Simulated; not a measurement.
`O=C=[N][Ge]([Cl])([Cl])[Cl]`, relaxed with RKS PBE0-D4/def2-TZVP in the Gaussian-basis code of the program from a PBE-D4/def2-SVP geometry. The force threshold is 0.005 eV/Å; the program also tests the step.

The species carries charge 0 and has multiplicity 1.

Start:

```xyz
7

O     2.759   -1.303   -0.162
C     1.614   -1.054   -0.060
N     0.407   -0.893    0.060
Ge   -0.830    0.434    0.044
Cl   -1.021    1.224   -1.944
Cl   -0.239    2.005    1.387
Cl   -2.690   -0.413    0.675
```

```csv
step,energy (eV),largest force (eV/Å),largest move (Å)
1,-98643.2759,1.440,0.000
2,-98643.3420,0.123,0.044
3,-98643.3429,0.046,0.012
4,-98643.3434,0.117,0.018
5,-98643.3443,0.053,0.042
6,-98643.3443,0.004,0.004
```

End:

```xyz
7

O     2.712   -1.221   -0.199
C     1.577   -1.034   -0.062
N     0.385   -0.928    0.098
Ge   -0.814    0.414    0.052
Cl   -0.963    1.183   -1.915
Cl   -0.225    1.964    1.371
Cl   -2.672   -0.379    0.656
```

It took 52 s on 4 threads of an Arm Neoverse V2 on a shared host, with 1 GiB of host memory at the peak.
